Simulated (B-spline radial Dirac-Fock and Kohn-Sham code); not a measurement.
Bk⁹¹⁺: scattering cross sections and density moments

System: Bk⁹¹⁺, [He] 2s2 2p2.

The computed values come from a radial B-spline solver: Dirac-Fock densities.

| Quantity | Value |
| --- | --- |
| Sum of ⟨r⟩ | 0.2207 bohr |
| Sum of ⟨r²⟩ | 0.01216 bohr² |
| Sum of ⟨1/r⟩ | 399.15 per bohr |
| Langevin diamagnetic susceptibility | -0.00963 × 10⁻⁶ cm³/mol |
| Lamb shielding (α²/3)Σ⟨1/r⟩ | 7085 ppm |

Coherent scattering is the Thomson cross section weighted by f₀², without anomalous dispersion; incoherent scattering is Klein-Nishina weighted by S. The Lamb formula is the non-relativistic shielding expression. Electron correlation is left out. A dash stands where the photon energy is too low for the impulse approximation behind that column.

```
hν (keV)  coherent (b)  incoherent (b)  incoherent per electron (b)
       2         23.94               –                            –
       5         23.89               –                            –
 17.4793         23.26               –                            –
      20         23.05               –                            –
      30         22.01               –                            –
      50         19.20               –                            –
     100         12.02               –                            –
     500         1.479           1.394                        0.232
```
